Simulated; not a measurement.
Results of a calculation; reference values are marked as such.
Am8+, 87 electrons, occupied as [Hg] 5f3 6p4. Level of theory: non-relativistic Kohn-Sham, PBE, spin-polarised, spherical densities, point nucleus; open shells are filled with parallel spins first (spin-orbit coupling, left out, can overturn this in heavy ions); relativity is left out, which matters for an element this heavy (a radial shooting solver on a logarithmic mesh with Libxc functionals).

Normalised radial functions P(r) = r R(r), r in bohr:

r           5d up
0.001088   0.0000
0.00169    0.0001
0.002603   0.0002
0.004009   0.0008
0.006176   0.0026
0.009589   0.0087
0.01477    0.0269
0.02275    0.0767
0.03505    0.1909
0.05441    0.3864
0.08382    0.5261
0.1291     0.2612
0.1989    -0.4752
0.3063    -0.6585
0.4756     0.4836
0.7326     1.3150
1.128      0.7754
1.738      0.1507
2.699      0.0065
4.157      0.0000

5d up: eigenvalue -233.43 eV, 2 radial nodes at r = 0.153, 0.409 bohr, <r> = 0.807 bohr, 90 % of the charge inside 1.16 bohr.

The calculation behind this took 0.27 s of wall time on one thread (processor not recorded).
